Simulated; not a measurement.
Computed with an electronic-structure code on PBE0-D4/def2-TZVP structures; ΔE is electronic, products minus reactants. CBS: MP2 limit from def2 TZ/QZ plus the TZ coupled-cluster correction, frozen cores. DFT in def2-TZVPP. Each species was taken in one conformer, which may not be the lowest.

Reaction (formal exchange of groups at a C–B bond): `CB(N)[SiH2]O` + `C#CC[SiH3]` → `C#CC[SiH2]C` + `NB[SiH2]O`

```json
{"level": "PBE0", "ΔE (eV)": "-0.01"}
{"level": "MP2/def2-QZVPP", "ΔE (eV)": "-0.03"}
{"level": "SCS-MP2/def2-QZVPP", "ΔE (eV)": "-0.03"}
{"level": "CCSD/CBS(def2)", "ΔE (eV)": "-0.02"}
```

Task: What does CCSD(T)/CBS give? (Estimate.)

Result: the program gave: -0.02 eV. The listed levels differ from it by 0.01, -0.01, -0.01, 0.00 eV.

Largest T1 diagnostic among the species: 0.013.

CCSD(T)/CBS has its own doubt, a few kJ/mol and more with outer-core shells, so smaller differences from it don't rank the levels.

Wall-clock times of runs on species here: CCSD(T)/def2-TZVPP single point (4 runs), 52 s to 3.9 min each. They ran on 2 to 4 threads of AMD EPYC 9R14 or Arm Neoverse V1. Shared hosts; development build.
